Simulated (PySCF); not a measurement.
**GeH2(pyrrolidide)2: computed shieldings and shifts**

GeH2(pyrrolidide)2, C8H18GeN2, point group C1.

Geometry:
| atom | x (Å) | y (Å) | z (Å) |
| --- | --- | --- | --- |
| Ge1 | 1.293 | -0.004 | 0.885 |
| H2 | 1.242 | 0.006 | 2.421 |
| H3 | 2.699 | -0.035 | 0.265 |
| N4 | 0.538 | 1.577 | 0.342 |
| C5 | -0.678 | 2.119 | 0.907 |
| C6 | -0.710 | 3.561 | 0.376 |
| C7 | 0.130 | 3.514 | -0.919 |
| C8 | 0.596 | 2.053 | -1.022 |
| H9 | -0.667 | 2.065 | 2.007 |
| H10 | -1.585 | 1.574 | 0.562 |
| H11 | -0.252 | 4.244 | 1.107 |
| H12 | -1.739 | 3.909 | 0.203 |
| H13 | -0.442 | 3.821 | -1.807 |
| H14 | 0.996 | 4.187 | -0.840 |
| H15 | -0.088 | 1.491 | -1.696 |
| H16 | 1.612 | 1.952 | -1.438 |
| N17 | 0.473 | -1.555 | 0.358 |
| C18 | -0.741 | -2.071 | 0.946 |
| C19 | -0.789 | -3.532 | 0.465 |
| C20 | 0.083 | -3.550 | -0.809 |
| C21 | 0.546 | -2.095 | -0.981 |
| H22 | -1.647 | -1.532 | 0.592 |
| H23 | -0.721 | -1.981 | 2.045 |
| H24 | -1.821 | -3.861 | 0.275 |
| H25 | -0.370 | -4.201 | 1.230 |
| H26 | 0.952 | -4.210 | -0.672 |
| H27 | -0.464 | -3.911 | -1.693 |
| H28 | 1.566 | -2.013 | -1.389 |
| H29 | -0.131 | -1.567 | -1.689 |

GIAO calculations in PySCF on the PBE0-D3(BJ)/def2-SVP structure: isolated species, non-relativistic, equivalent atoms averaged; basis pcSseg-1 (pcSseg-2 on Ge).

**Question.** Give the isotropic shieldings (ppm) with B3LYP, PBE, PBE0.

**Answer.** 
```csv
atoms,environment,B3LYP,PBE,PBE0
Ge1,"germanium bonded to 2 N, 2 H",1351,1328,1383
N4/N17,"nitrogen bonded to 2 C, Ge",178.2,171.0,188.3
C5/C8/C18/C21,"carbon bonded to C, N, 2 H",125.7,125.4,132.1
C6/C7/C19/C20,"carbon bonded to 2 C, 2 H",151.4,152.1,157.5
H2/H3,hydrogen on a germanium bonded to 2 N,26.52,26.07,26.37
H9/H10/H15/H16/H22/H23/H28/H29,"hydrogen on a carbon bonded to C, N",28.37,28.02,28.29
H11/H12/H13/H14/H24/H25/H26/H27,hydrogen on a carbon bonded to 2 C,29.82,29.59,29.70
HOMO–LUMO gap (eV),–,6.07,4.45,6.55
```

**Question.** And the chemical shifts, against references computed in the same way?

**Answer.** 
```json
{"atoms": "N4/N17", "nucleus, reference": "¹⁵N, NH3", "B3LYP": "85.3", "PBE": "94.1", "PBE0": "77.4"}
{"atoms": "C5/C8/C18/C21", "nucleus, reference": "¹³C, TMS", "B3LYP": "53.5", "PBE": "54.7", "PBE0": "52.3"}
{"atoms": "C6/C7/C19/C20", "nucleus, reference": "¹³C, TMS", "B3LYP": "27.8", "PBE": "27.9", "PBE0": "26.9"}
{"atoms": "H2/H3", "nucleus, reference": "¹H, TMS", "B3LYP": "4.86", "PBE": "5.12", "PBE0": "4.90"}
{"atoms": "H9/H10/H15/H16/H22/H23/H28/H29", "nucleus, reference": "¹H, TMS", "B3LYP": "3.01", "PBE": "3.18", "PBE0": "2.98"}
{"atoms": "H11/H12/H13/H14/H24/H25/H26/H27", "nucleus, reference": "¹H, TMS", "B3LYP": "1.56", "PBE": "1.61", "PBE0": "1.56"}
```

**Question.** Which part of the shielding of Ge1 depends on the functional?

**Answer.** Diamagnetic: B3LYP 2761, PBE 2762, PBE0 2761 ppm; paramagnetic: B3LYP -1410, PBE -1433, PBE0 -1379 ppm. The diamagnetic part, set mainly by inner electrons, hardly moves; the paramagnetic part goes with low-lying magnetically allowed excitations and carries the spread.

Relativistic effects, spin–orbit coupling among them, are left out; they matter for Ge and for the light atoms bonded to it. Experimental scales use liquid or dissolved standards, which lie at an offset from isolated NH3 (liquid NH3: subtract about 20 ppm).

Wall time of the runs with 29 atoms in the input: B3LYP/pcSseg-1 Ge:pcSseg-2 NMR shielding, 49 s; PBE/pcSseg-1 Ge:pcSseg-2 NMR shielding, 55 s; PBE0/pcSseg-1 Ge:pcSseg-2 NMR shielding, 61 s. They ran on 2 threads of Intel Xeon 6975P-C. Each time covers all that its run computed. The hosts were shared with other jobs.
